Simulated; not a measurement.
Results of a calculation; reference values are marked as such.
The darmstadtium ion Ds25+, configuration [Hg] 5f(5/2: 5, 7/2: 0) (not the ground configuration).

Level of theory: Dirac Kohn-Sham, relativistic LDA (MacDonald-Vosko exchange, VWN5 correlation), spin-unpolarised, spherical densities, finite nucleus; Fermi nuclear charge, rms radius 6.05 fm (estimated from 0.836 A^(1/3) + 0.57 fm) (a radial shooting solver on a logarithmic mesh with Libxc functionals).

Energy parts (hartree):
total: -44664.2751
kinetic: 62153.6259
electron-nucleus: -120332.8384
Hartree: 14003.7304
exchange-correlation: -488.7931

Orbitals (lengths in bohr, moments of r in powers of bohr; r(90%) holds 90 % of the orbital's charge):
orbital,occ.,eigenvalue (hartree),r(90%),<r^2>,small-component weight
1s1/2,2,-6658.937,0.0194,0.0001522,1.95e-01
2s1/2,2,-1360.004,0.0677,0.002167,4.79e-02
2p1/2,2,-1324.521,0.0573,0.001409,4.84e-02
2p3/2,4,-972.0165,0.0745,0.002555,3.71e-02
3s1/2,2,-379.9093,0.165,0.01424,1.68e-02
3p1/2,2,-362.7355,0.157,0.01246,1.69e-02
3p3/2,4,-277.6847,0.189,0.01840,1.35e-02
3d3/2,4,-250.9080,0.167,0.01347,1.34e-02
3d5/2,6,-235.9031,0.175,0.01499,1.27e-02
4s1/2,2,-123.6326,0.341,0.06387,6.56e-03
4p1/2,2,-115.2919,0.338,0.06201,6.48e-03
4p3/2,4,-91.07578,0.396,0.08593,5.18e-03
4d3/2,4,-78.09115,0.393,0.08152,4.96e-03
4d5/2,6,-74.05632,0.408,0.08834,4.69e-03
4f5/2,6,-56.95376,0.390,0.07557,4.35e-03
4f7/2,8,-55.76217,0.397,0.07854,4.24e-03
5s1/2,2,-47.66654,0.652,0.2414,2.54e-03
5p1/2,2,-43.92571,0.666,0.2493,2.45e-03
5p3/2,4,-36.67768,0.768,0.3337,1.97e-03
5d3/2,4,-31.10427,0.810,0.3638,1.77e-03
5d5/2,6,-29.97786,0.837,0.3895,1.68e-03
6s1/2,2,-23.59055,1.16,0.7856,1.05e-03
5f5/2,5,-23.16959,0.920,0.4540,1.38e-03
5f7/2,0,-22.88737,0.932,0.4670,1.34e-03

The highest occupied level is 5f5/2 at -630.48 eV. The density falls to 0.001 e/bohr^3 at r = 1.69 bohr. Summed over all electrons, <r^2> = 12.77 bohr^2, which gives a Langevin (diamagnetic) susceptibility term of -10.1 x 10^-6 cm^3/mol. The electron density at the nucleus is 2.853e+07 e/bohr^3.

Run time: the run behind this took 0.12 s (wall time) on one thread (processor not recorded).
